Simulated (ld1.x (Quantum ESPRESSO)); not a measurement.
**Pb: ultrasoft pseudisation with PBEsol, scalar-relativistic reference atom.**

ld1.x (Quantum ESPRESSO) 7.5 was run on this input:

```
&input
   title='Pb', zed=82., rel=1, dft='PBESOL', iswitch=3,
   config='[Xe] 4f14 5d10 6s2 6p1.5 6d-2',
   nld=3, rlderiv=2.50, eminld=-3.0, emaxld=5.0, deld=0.02
 /
 &inputp
   pseudotype=3, tm=.true., lloc=-2, rcloc=1.30,
   nlcc=.true., rcore=0.60,
   file_pseudopw='Pb.UPF', file_wfcaegen='ae.wfc', file_wfcncgen='nc.wfc', file_beta='beta', file_chi='chi', file_wfcusgen='us.wfc'
 /
6
6S  1  0   2.00   0.00  1.65  2.15  0.0
6S  1  0   0.00   0.35  1.65  2.15  0.0
6P  2  1   1.50   0.00  1.25  1.25  0.0
6P  2  1   0.00   0.05  1.25  1.25  0.0
6D  3  2  -2.00   0.05  2.15  2.30  0.0
6D  3  2  -2.00   0.95  2.15  2.30  0.0
 &test
   configts(1)='6s2 6p1.5'
 /
```

Command:

```bash
ld1.x < Pb.in > Pb.out
```

Output (shortened: banner, matrices, multipoles, cross overlaps and the repeated all-electron block are left out):

```
[... start of the log left out ...]
       Zero norm: self consistency problem; state:  2 (l=  1, j=0.0)
       Zero norm: self consistency problem; state:  1 (l=  0, j=0.0)
       Zero norm: self consistency problem; state:  2 (l=  1, j=0.0)
       Zero norm: self consistency problem; state:  1 (l=  0, j=0.0)
       Zero norm: self consistency problem; state:  2 (l=  1, j=0.0)
       Zero norm: self consistency problem; state:  1 (l=  0, j=0.0)
       Zero norm: self consistency problem; state:  2 (l=  1, j=0.0)
       Zero norm: self consistency problem; state:  1 (l=  0, j=0.0)
       Zero norm: self consistency problem; state:  2 (l=  1, j=0.0)
       Zero norm: self consistency problem; state:  1 (l=  0, j=0.0)
       Zero norm: self consistency problem; state:  2 (l=  1, j=0.0)
       Zero norm: self consistency problem; state:  1 (l=  0, j=0.0)
       Zero norm: self consistency problem; state:  2 (l=  1, j=0.0)
       Zero norm: self consistency problem; state:  1 (l=  0, j=0.0)
       Zero norm: self consistency problem; state:  2 (l=  1, j=0.0)
       Zero norm: self consistency problem; state:  1 (l=  0, j=0.0)
       Zero norm: self consistency problem; state:  2 (l=  1, j=0.0)
       Zero norm: self consistency problem; state:  1 (l=  0, j=0.0)
       Zero norm: self consistency problem; state:  2 (l=  1, j=0.0)
       Zero norm: self consistency problem; state:  1 (l=  0, j=0.0)
       Zero norm: self consistency problem; state:  2 (l=  1, j=0.0)
       Zero norm: self consistency problem; state:  1 (l=  0, j=0.0)
       Zero norm: self consistency problem; state:  2 (l=  1, j=0.0)
       Zero norm: self consistency problem; state:  1 (l=  0, j=0.0)
       Zero norm: self consistency problem; state:  2 (l=  1, j=0.0)
       Zero norm: self consistency problem; state:  1 (l=  0, j=0.0)
       Zero norm: self consistency problem; state:  2 (l=  1, j=0.0)
       Zero norm: self consistency problem; state:  1 (l=  0, j=0.0)
       Zero norm: self consistency problem; state:  2 (l=  1, j=0.0)

 %%%%%%%%%%%%%%%%%%%%%%%%%%%%%%%%%%%%%%%%%%%%%%%%%%%%%%%%%%%%%%%%%%%%%%%%%%%%%%
     Error in routine run_pseudo (1):
     Errors in PS-KS equation
 %%%%%%%%%%%%%%%%%%%%%%%%%%%%%%%%%%%%%%%%%%%%%%%%%%%%%%%%%%%%%%%%%%%%%%%%%%%%%%

     stopping ...
```

The run stopped because the pseudo-atom solver did not find the valence states with the expected number of nodes, which is the usual sign of a ghost state.

The run took about 1.2 s on one core of a shared server CPU.
